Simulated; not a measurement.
Hs16+, 92 electrons, occupied as [Rn] 5f5 7s1 (not the ground configuration). All-electron calculation, scalar-relativistic Kohn-Sham, exchange-only r2SCAN, spin-polarised, spherical densities, finite nucleus; open shells are filled with parallel spins first (spin-orbit coupling, left out, can overturn this in heavy ions); meta-GGA in the generalised Kohn-Sham scheme; Fermi nuclear charge, rms radius 5.97 fm (estimated from 0.836 A^(1/3) + 0.57 fm). Program: a radial shooting solver on a logarithmic mesh with Libxc functionals.

Normalised radial functions P(r) = r R(r), r in bohr:

r         5f down    6p up  6p down
0.002327   0.0000   0.0231   0.0229
0.003129   0.0000   0.0357   0.0354
0.004207   0.0000   0.0546   0.0540
0.00561    0.0001   0.0810   0.0802
0.007543   0.0002   0.1185   0.1174
0.01014    0.0005   0.1668   0.1653
0.01353    0.0015   0.2200   0.2180
0.01819    0.0042   0.2679   0.2653
0.02445    0.0112   0.2816   0.2789
0.03261    0.0280   0.2249   0.2227
0.04384    0.0674   0.0639   0.0633
0.05848    0.1467  -0.1707  -0.1691
0.07862    0.2937  -0.3649  -0.3614
0.1057     0.5101  -0.3047  -0.3017
0.141      0.7259   0.0743   0.0737
0.1895     0.7900   0.4848   0.4803
0.2548     0.4888   0.3597   0.3563
0.3399    -0.1926  -0.3204  -0.3175
0.457     -0.9849  -0.7395  -0.7314
0.6144    -1.3613  -0.1194  -0.1190
0.8195    -1.1385   0.9021   0.8944
1.102     -0.6101   1.1965   1.2006
1.469     -0.2028   0.6906   0.6965
1.976     -0.0335   0.1854   0.1814
2.656     -0.0022   0.0211   0.0186
3.543     -0.0001   0.0009   0.0007
4.763     0.0000   0.0000   0.0000

5f down (empty): eigenvalue -369.83 eV, 1 radial node at r = 0.317 bohr, <r> = 0.694 bohr, 90 % of the charge inside 1.02 bohr. 6p up: eigenvalue -331.01 eV, 4 radial nodes at r = 0.0477, 0.135, 0.301, 0.635 bohr, <r> = 1.05 bohr, 90 % of the charge inside 1.46 bohr. 6p down: eigenvalue -327.98 eV, 4 radial nodes at r = 0.0477, 0.135, 0.301, 0.635 bohr, <r> = 1.06 bohr, 90 % of the charge inside 1.46 bohr.

The calculation behind this took 0.26 s on one thread (processor not recorded).
